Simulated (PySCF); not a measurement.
Excitations are Tamm–Dancoff values on a coarser integration grid. The basis has no diffuse functions, so Rydberg states are missing or too high.

Cartesian coordinates (Å):
SMILES: O/C=B/B
```xyz
8

B      1.9027    -0.0867    -0.4470
B      0.3459    -0.0112    -0.2214
C     -1.0309    -0.0102     0.1280
O     -2.0757     0.4557    -0.6029
H      2.4208     0.3261    -1.4398
H      2.6108    -0.5678     0.3868
H     -1.2728    -0.4369     1.1030
H     -2.9008     0.3311    -0.1229
```
Charge 0, multiplicity 1.

**Question.** What LUMO, S1 oscillator strength, total energy, T1 excitation (TDA), dipole moment, S1 excitation (TDA), HOMO and S1–T1 gap (TDA) does PySCF 2.14.0 with B3LYP-D3(BJ)/def2-TZVP give?

**Answer.** 
```yaml
LUMO: -2.10 eV
S1 oscillator strength: 0.000
total_energy: -165.4198 Ha
T1 excitation (TDA): 2.03 eV
dipole_moment: 3.15 D
S1 excitation (TDA): 2.85 eV
HOMO: -6.08 eV
S1–T1 gap (TDA): 0.82 eV
```
